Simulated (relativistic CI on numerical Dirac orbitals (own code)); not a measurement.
## Electric-dipole transitions in Rg¹⁰⁹⁺

Computed by Dirac-Coulomb-Breit CI, KLI orbitals optimised for each configuration, model QED (radiative potential, 1s self-energy scaled to tabulated hydrogen-like ionisation energies up to Z = 110 and extrapolated), unscaled Slater integrals (own radial code, finite nucleus).

Configurations in the expansion: 1s2, 1s.2s, 1s.2p, 1s.3s, 1s.3p, 1s.3d, 1s.4s, 1s.4p, 1s.4d, 1s.4f, 1s.5s, 1s.5p, 1s.5d, 1s.5f, 1s.5g, 1s.6s, 1s.6p, 1s.6d, 2s2. Levels of other configurations are missing.

```tsv
λ vac (Å)	Lower	Upper	A (s⁻¹)	log gf	S velocity/length
0.0760	1s2 1S_0 [1]	1s.2p 1P°_1 [7]	9.72e+16	-0.60	1.00
0.3522	1s.2p 3P°_1 [3]	1s.3d 3D_2 [13]	1.01e+16	-0.03	1.00
0.3548	1s.2p 3P°_0 [4]	1s.3d 3D_1 [14]	6.72e+15	-0.42	1.00
0.3822	1s.2p 3P°_2 [6]	1s.4d 3D_3 [27]	3.03e+15	-0.33	1.00
0.3902	1s.2s 3S_1 [2]	1s.3p 3P°_1 [8]	4.03e+15	-0.56	1.00
0.5093	1s.2p 3P°_2 [6]	1s.3d 3D_3 [16]	9.19e+15	0.40	1.00
0.5107	1s.2p 1P°_1 [7]	1s.3d 1D_2 [17]	8.25e+15	0.21	1.00
0.6154	1s.2p 3P°_2 [6]	1s.3s 3S_1 [9]	1.95e+15	-0.48	1.01
0.9817	1s.3p 3P°_2 [12]	1s.5d 3D_3 [41]	5.10e+14	-0.29	1.00
0.9819	1s.3d 3D_2 [13]	1s.5f 3F°_3 [40]	7.10e+14	-0.14	1.00
1.0351	1s.3p 3P°_1 [8]	1s.4d 3D_2 [23]	5.87e+14	-0.33	0.99
1.0365	1s.3d 3D_3 [16]	1s.5f 3F°_4 [45]	6.68e+14	-0.01	1.00
1.0372	1s.3d 1D_2 [17]	1s.5f 1F°_3 [47]	6.35e+14	-0.14	1.00
1.0657	1s.2s 3S_1 [2]	1s.2p 3P°_2 [6]	8.66e+14	-0.13	1.01
1.4033	1s.3p 3P°_2 [12]	1s.4d 3D_3 [27]	1.00e+15	0.32	1.00
1.4037	1s.3d 3D_2 [13]	1s.4f 3F°_3 [26]	2.04e+15	0.62	1.00
1.4057	1s.3d 3D_1 [14]	1s.4f 3F°_2 [28]	1.83e+15	0.43	1.00
1.4068	1s.3p 1P°_1 [15]	1s.4d 1D_2 [29]	9.02e+14	0.13	1.00
1.5050	1s.3d 3D_3 [16]	1s.4f 3F°_4 [30]	2.00e+15	0.79	1.00
1.5062	1s.3d 1D_2 [17]	1s.4f 1F°_3 [31]	1.90e+15	0.66	1.00
1.7481	1s.3p 3P°_2 [12]	1s.4s 3S_1 [19]	5.20e+14	-0.15	1.01
3.0150	1s.4p 3P°_2 [22]	1s.5d 3D_3 [41]	2.01e+14	0.28	1.00
3.0162	1s.4d 3D_2 [23]	1s.5f 3F°_3 [40]	3.60e+14	0.54	1.00
3.0199	1s.4d 3D_1 [24]	1s.5f 3F°_2 [42]	3.24e+14	0.35	1.00
3.0217	1s.4p 1P°_1 [25]	1s.5d 1D_2 [43]	1.82e+14	0.10	1.00
3.2041	1s.4f 3F°_3 [26]	1s.5g 3G_4 [44]	6.21e+14	0.93	1.00
3.2044	1s.4d 3D_3 [27]	1s.5f 3F°_4 [45]	3.78e+14	0.72	1.00
3.2055	1s.4f 3F°_2 [28]	1s.5g 3G_3 [46]	5.92e+14	0.80	1.00
3.2066	1s.4d 1D_2 [29]	1s.5f 1F°_3 [47]	3.60e+14	0.59	1.00
3.2911	1s.4f 3F°_4 [30]	1s.5g 3G_5 [48]	6.21e+14	1.04	1.00
3.2921	1s.4f 1F°_3 [31]	1s.5g 1G_4 [49]	6.03e+14	0.95	1.00
3.5818	1s.3p 3P°_1 [8]	1s.3d 3D_2 [13]	1.02e+14	-0.01	1.00
3.5872	1s.3s 3S_1 [9]	1s.3p 3P°_2 [12]	1.42e+14	0.14	1.01
3.6893	1s.3s 1S_0 [11]	1s.3p 1P°_1 [15]	8.80e+13	-0.27	1.02
3.8325	1s.4p 3P°_2 [22]	1s.5s 3S_1 [33]	1.68e+14	0.05	1.00
5.5573	1s.5p 3P°_2 [36]	1s.6d 3D_3 [58]	5.83e+13	0.28	1.00
5.5687	1s.5p 1P°_1 [39]	1s.6d 1D_2 [59]	5.29e+13	0.09	1.00
7.1640	1s.5p 3P°_2 [36]	1s.6s 3S_1 [51]	6.56e+13	0.18	1.00
8.6798	1s.4p 3P°_1 [18]	1s.4d 3D_2 [23]	3.08e+13	0.24	1.01
8.7032	1s.4s 3S_1 [19]	1s.4p 3P°_2 [22]	3.44e+13	0.29	1.01
8.9319	1s.4s 1S_0 [21]	1s.4p 1P°_1 [25]	2.14e+13	-0.12	1.02
17.313	1s.5p 3P°_1 [32]	1s.5d 3D_2 [37]	1.06e+13	0.38	1.01
17.367	1s.5s 3S_1 [33]	1s.5p 3P°_2 [36]	1.11e+13	0.40	1.01
30.432	1s.6p 3P°_1 [50]	1s.6d 3D_2 [55]	4.31e+12	0.48	1.02
30.535	1s.6s 3S_1 [51]	1s.6p 3P°_2 [54]	4.37e+12	0.48	1.01
```

Terms are leading LS components. Brackets give the number of a level in order of energy, since labels repeat. The list gives strong lines, with weight on those to low levels, among the lowest 59 of 60 levels, so that lines to higher ones, which can be the strongest, are missing. Levels whose partners in the same complex of configurations lie outside the list can be far off, and so can their lines. Rates are taken at the computed energies, electric ones in the length gauge. A velocity-to-length ratio far from 1 marks an uncertain rate.

At this charge energies of transitions that change n are usually good to better than 1 %, and those within a shell (Δn = 0) to a few per cent.

LS names give the leading component of a level, which can be under half, so a name can repeat, a term be missing and a line seem to break the LS rules.

A run of the calculation behind this took 2.7 s (wall time) on one thread (processor not recorded).
